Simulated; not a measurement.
Species: Mt4+. Configuration: [Rn] 5f14 6d4 7s1 (not the ground configuration).

All-electron calculation, scalar-relativistic Kohn-Sham, r2SCAN, spin-polarised, spherical densities, finite nucleus; open shells are filled with parallel spins first (spin-orbit coupling, left out, can overturn this in heavy ions); meta-GGA in the generalised Kohn-Sham scheme; Fermi nuclear charge, rms radius 6.02 fm (estimated from 0.836 A^(1/3) + 0.57 fm). Program: a radial shooting solver on a logarithmic mesh with Libxc functionals.

Energy parts (hartree):
part                        energy
total                  -43591.3004
kinetic                 56388.3822
electron-nucleus      -114826.9226
Hartree                 15493.1484
exchange-correlation     -645.9084

Orbitals (lengths in bohr, moments of r in powers of bohr; r(90%) holds 90 % of the orbital's charge):
orbital  occ.  eigenvalue (hartree)  r(90%)      <r>
1s up       1             -6567.002  0.0196  0.01033
1s down     1             -6567.002  0.0196  0.01033
2s up       1             -1321.901  0.0685  0.04334
2s down     1             -1321.892  0.0685  0.04334
2p up       3             -1012.723  0.0709  0.04306
2p down     3             -1012.715  0.0709  0.04306
3s up       1             -353.3554   0.166   0.1128
3s down     1             -353.3538   0.166   0.1128
3p up       3             -270.3261   0.182   0.1216
3p down     3             -270.3242   0.182   0.1216
3d up       5             -216.7657   0.173   0.1120
3d down     5             -216.7604   0.173   0.1120
4s up       1             -100.7518   0.344   0.2409
4s down     1             -100.7454   0.344   0.2409
4p up       3             -73.79954   0.386   0.2679
4p down     3             -73.79488   0.386   0.2679
4d up       5             -53.31033   0.407   0.2768
4d down     5             -53.30396   0.407   0.2768
4f up       7             -33.87678   0.402   0.2640
4f down     7             -33.87016   0.402   0.2640
5s up       1             -26.56373   0.675   0.4802
5s down     1             -26.54537   0.675   0.4802
5p up       3             -17.74237   0.780   0.5515
5p down     3             -17.72744   0.781   0.5517
5d up       5             -10.37780   0.902   0.6252
5d down     5             -10.36451   0.901   0.6251
5f up       7              -3.59771    1.18   0.7742
5f down     7              -3.57056    1.16   0.7681
6s up       1              -5.91469    1.42    1.003
6s down     1              -5.86343    1.40   0.9938
6p up       3              -3.63357    1.78    1.247
6p down     3              -3.51713    1.74    1.224
6d up       4              -1.83456    2.44    1.677
6d down     0              -1.64416    2.43    1.655
7s up       1              -1.72519    3.06    2.182
7s down     0              -1.50499    3.18    2.248

The highest occupied level is 7s up at -46.945 eV. Spin moment in Bohr magnetons: 5. The electron density at the nucleus is 3.074e+07 e/bohr^3 (large components only). The spin density at the nucleus is 1852 e/bohr^3 (1s 8, 2s -16, 3s 12, 4s 22, 5s 3, 6s -240, 7s 2062). The density falls to 0.001 e/bohr^3 at r = 3.52 bohr.

The run behind this needed 0.49 s (wall time) on one thread (processor not recorded).
